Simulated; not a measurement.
The structure below was handed to an optimiser as a first guess. GeH3(CH3), start shape: square pyramidal with the centre at the apex.

```xyz
8

Ge     0.0000     0.8514     0.7208
H      1.3888     0.8514     0.0732
H      0.0000     2.2402     0.0732
H     -1.3888     0.8514     0.0732
C      0.0000    -0.9513    -0.1198
H      0.0000    -1.7153     0.6577
H     -0.8898    -1.0639    -0.7392
H      0.8898    -1.0639    -0.7392
```
Charge 0, spin multiplicity 1.

Task: Describe the outcome of relaxing it with PBE-D3(BJ)/def2-TZVP, restricted.

Result: After 12 energy evaluations the energy has fallen by 5.18 eV and the intended bonds are there, in a shape that is tetrahedral. The end point (C3v): minimum.

Final distances Ge1–H2 1.549 Å, Ge1–H3 1.549 Å, Ge1–H4 1.549 Å, Ge1–C5 1.967 Å; angles at Ge1 109, 109, 109, 110, 110, 110°.

Bonds are judged by distance (1.2 times the sum of covalent radii, 1.32 for bridging hydrogen, 1.5 where pieces are held stiffly; atoms across a flat four-ring of two O, N, S or halogen bridges, and doubly bridged s-block atoms, are not joined).
